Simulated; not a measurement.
Values are calculated unless marked as measured or tabulated.
Species: Ac II. Configuration: [Rn] 7s2 (the NIST ground configuration).

Level of theory: non-relativistic Kohn-Sham, PBE, spin-polarised, spherical densities, point nucleus; relativity is left out, which matters for an element this heavy (a radial shooting solver on a logarithmic mesh with Libxc functionals).

Energy parts (eV):
| part | energy |
|---|---|
| total | -645613.63 |
| kinetic | 645479.09 |
| electron-nucleus | -1531263.20 |
| Hartree | 251385.00 |
| exchange-correlation | -11214.51 |

Orbitals (lengths in bohr, moments of r in powers of bohr; r(90%) holds 90 % of the orbital's charge):
orbital  occ.  eigenvalue (eV)  r(90%)       <r^4>
1s          2        -93757.49  0.0302   3.748e-07
2s          2        -16141.48   0.109  0.00005901
2p          6        -15596.79  0.0969  0.00003666
3s          2        -4018.175   0.259    0.001921
3p          6        -3753.987   0.251    0.001673
3d         10        -3260.607   0.226    0.001078
4s          2        -992.9183   0.544     0.03835
4p          6        -872.7306   0.551     0.03985
4d         10        -649.2659   0.562     0.04256
4f         14        -341.4811   0.577     0.04726
5s          2        -217.7386    1.13      0.7238
5p          6        -172.7726    1.20      0.8988
5d         10         -95.2760    1.38       1.595
6s          2         -39.8088    2.53       18.06
6p          6         -27.3846    2.87       29.78
7s          2          -8.4631    6.12       608.9

The highest occupied level is 7s at -8.463 eV. Summed over all electrons, <r^2> = 97.80 bohr^2, which gives a Langevin (diamagnetic) susceptibility term of -77.5 x 10^-6 cm^3/mol. Virial ratio -V/T = 2.00021. The electron density at the nucleus is 5.083e+05 e/bohr^3. The density falls to 0.001 e/bohr^3 at r = 5.40 bohr.

The run behind this took 0.47 s on one thread (processor not recorded).
